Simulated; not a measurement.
Reactions of CH$_{5}$MgNO, SMILES `C[O][Mg][NH2]`.

Program: an electronic-structure code. Geometries: PBE0-D4/def2-TZVP. ΔE: electronic, gas phase. CCSD(T)/CBS adds triple-zeta CCSD(T) − MP2 to the extrapolated MP2 energy (def2 sets, frozen cores). This one scheme is used for every species. For Mg outer-core shells are correlated without core-valence functions, which leaves a few kJ/mol of doubt a bond. Each species was taken in one conformer, which may not be the lowest.

(1) Order these by ΔE at CCSD(T)/CBS, lowest first. (Best estimate.)
A. `C[O][Mg][NH2]` + `O[SiH3]` → `C[O][Mg][O][SiH3]` + NH₃
B. `C[O][Mg][NH2]` + `O[SiH](F)S[SiH2]Cl` → `CO[SiH](F)S[SiH2]Cl` + `[NH2][Mg][OH]`
C. `C[O][Mg][NH2]` + HCl → `C[O][Mg][Cl]` + NH₃
D. `C[O][Mg][NH2]` + H₂ → `[NH2][MgH]` + CH₃OH
E. `C[O][Mg][NH2]` + `O[SiH3]` → `[NH2][Mg][O][SiH3]` + CH₃OH
F. `C[O][Mg][NH2]` + `[SiH3]N[SiH3]` → `[NH2][Mg][N]([SiH3])[SiH3]` + CH₃OH

Largest T1 diagnostic: 0.011, for `CO[SiH](F)S[SiH2]Cl`.

Results:

(1) C (-34.8 kcal/mol), A (-25.1 kcal/mol), E (-10.0 kcal/mol), B (-0.6 kcal/mol), F (+4.0 kcal/mol), D (+24.3 kcal/mol).

Wall-clock times of runs on species here: PBE0-D4/def2-TZVP vibrational analysis (13 runs), 0.15 s to 4.4 min each. They ran on 2 to 4 threads of various AMD EPYC, Arm Neoverse and Intel Xeon processors (where recorded), plus one NVIDIA H100 GPU for one of the runs. Some shared hosts and GPUs; development build.
